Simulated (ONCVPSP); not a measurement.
**Before and after: ONCV potential for plutonium**

Pu, optimised norm-conserving Vanderbilt (ONCV), made with ONCVPSP 4.0.1 (PBE, fully relativistic). Core [Xe] 4f14 5d10, reference 5f5.5 6s2 6p6 6d0.5 7s2. Waves: 6s+7s: rc 2.35 bohr, ncon 4, nbas 7, qcut 4.1 1/bohr, 3 projectors, debl 0.7 Ha; 6p: rc 2.90 bohr, ncon 4, nbas 7, qcut 5.8 1/bohr, 1 projector; 6d: rc 2.80 bohr, ncon 4, nbas 7, qcut 4.1 1/bohr, 2 projectors, debl 3.5 Ha; 5f: rc 1.45 bohr, ncon 5, nbas 9, qcut 13 1/bohr, 2 projectors, debl 1.3 Ha. Local part: polynomial inside 1.25 bohr (lpopt 3, dvloc0 0 Ha). Core correction: none.

Open shells are filled in proportion to 2j + 1.

All-electron outer shells of the reference configuration (PBE, scalar-relativistic, ld1.x):

```csv
shell,level (eV),outermost node (bohr),outermost maximum (bohr)
5d,-108.03,0.41,0.76
6s,-50.50,0.75,1.29
6p,-23.54,0.85,1.56
7s,-4.13,1.68,3.43
5f,-3.53,0.42,0.98
6d,-1.76,1.03,2.38
```

Change: local potential polynomial inside 1.40 bohr (lpopt 3, dvloc0 0 Ha).

Cutoffs: the cutoffs (Ha) at which the residual kinetic energy of the hardest occupied pseudo-wave falls to 1 and 0.1 mHa per electron; they do not see the model core or the augmentation charge, which bear on the density cutoff. Errors are all-electron minus pseudo energies relative to the spin-unpolarised reference configuration.

**Question.** How do hardness, ghosts and transferability respond?

**Answer.** The potential gets neither clearly harder nor softer (59 Ha and 67 Ha → 59 Ha and 67 Ha); the bound ghost in p disappears; of the 4 tests that both files solve, the error grows in 0 and shrinks in 4 by more than 15 % and 0.3 meV (median size 59.3 → 24.8 meV). In the separable form a ghost depends on how the local part lies against the semilocal potential of the channel, so the choice of the local part can create or remove one.

| quantity | base | changed |
| --- | --- | --- |
| cutoff, loose | 59 Ha | 59 Ha |
| cutoff, tight | 67 Ha | 67 Ha |
| bound ghosts | p3/2 | none |
| GHOST(+) flags under 300 eV | s at 61.2 eV, d5/2 at 136.2 eV, d3/2 at 155.6 eV | s at 126.0 eV, d5/2 at 163.2 eV |
| error for 5f6 6s2 6p6 6d0 7s2, meV [ΔE -0.54 eV] | +37 | +10 |
| error for 5f6 6s2 6p6 6d0 7s1, meV [ΔE 5.81 eV] | +53 | +21 |
| error for 5f6 6s2 6p6 6d0 7s0, meV [ΔE 17.54 eV] | +66 | +32 |
| error for 5f5 6s2 6p6 6d0 7s2, meV [ΔE 6.45 eV] | +67 | +29 |
| s: phases at 2.38 bohr within 0.05 rad from the reference energy up to (Ha; the scan ends near 5) | to the end of the scan | 4.6 |
| p3/2: phases at 2.95 bohr within 0.05 rad from the reference energy up to (Ha; the scan ends near 5) | -0.6 | -0.2 |
| p1/2: phases at 2.95 bohr within 0.05 rad from the reference energy up to (Ha; the scan ends near 5) | -0.5 | -0.3 |
| d5/2: phases at 2.85 bohr within 0.05 rad from the reference energy up to (Ha; the scan ends near 5) | 1.7 | 1.8 |
| d3/2: phases at 2.85 bohr within 0.05 rad from the reference energy up to (Ha; the scan ends near 5) | 1.7 | 1.7 |
| f7/2: phases at 1.47 bohr within 0.05 rad from the reference energy up to (Ha; the scan ends near 5) | to the end of the scan | to the end of the scan |
| f5/2: phases at 1.47 bohr within 0.05 rad from the reference energy up to (Ha; the scan ends near 5) | to the end of the scan | to the end of the scan |

 A true bound ghost makes a file unfit for plane-wave use even where its test errors are small: the radial tests pick states by their node count and pass the ghost by.

The phases are scanned on a grid, which can step over a narrow ghost, so a range of agreement may be shorter than given.

Of two timed runs behind this, the shorter needed 11 s of wall time and the longer 14 s, on one thread (processor not recorded).
